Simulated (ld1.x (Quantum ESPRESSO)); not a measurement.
**Pseudopotential generation for Be: PAW, LDA (PZ), non-relativistic.**

```
Element                 : beryllium (Be)
Generator               : ld1.x (Quantum ESPRESSO) 7.5
Type                    : PAW
Functional              : LDA (PZ)
Relativity              : non-relativistic
Frozen core             : [He]
Valence charge          : 2
Reference configuration : 2s0.5 2p0 (charge +1.5)
Partial waves           : 2s (bound): rcut 1.55, rcutus 1.90 bohr; 2s channel at 1.4 Ry: rcut 1.55, rcutus 1.90 bohr; 2p (bound, empty): rcut 2.40, rcutus 2.85 bohr; 2p channel at 0.85 Ry: rcut 2.40, rcutus 2.85 bohr; 3d channel at 0.25 Ry: rcut 2.25, rcutus 2.70 bohr; 3d channel at 2.3 Ry: rcut 2.25, rcutus 2.70 bohr
Local potential         : all-electron potential smoothed inside 2.20 bohr (lloc = -1)
Core correction         : Bessel-smoothed model core inside 1.00 bohr
Augmentation charge     : PSQ, inside the norm-conserving radii
```

Question: Is the overlap operator S = 1 + Σ q|β⟩⟨β| positive definite (Bessel basis up to 400 Ry)?

Answer: No: its lowest eigenvalue is -28.483, in the d channel, so the generalised eigenproblem breaks down once the basis is large enough.

Question: Tests: 2s2 2p0; 2s1 2p0; 2s1.5 2p0; 2s1 2p1; 2s0 2p1; 2s0 2p2. Which has the largest error in its energy relative to the reference configuration, and how large is it?

Answer: 2s0 2p2, with -7.7 meV (all-electron minus pseudo) on -10.35 eV.

The ghost test of this file was not conclusive. Its overlap operator is not positive definite in a basis up to 400 Ry (lowest eigenvalue d -28.48), so the file is unfit for use: the generalised eigenproblem breaks down once the basis is large enough, and its test numbers describe a broken file.

The calculation behind this took 1.1 s (wall time) on one thread (processor not recorded).
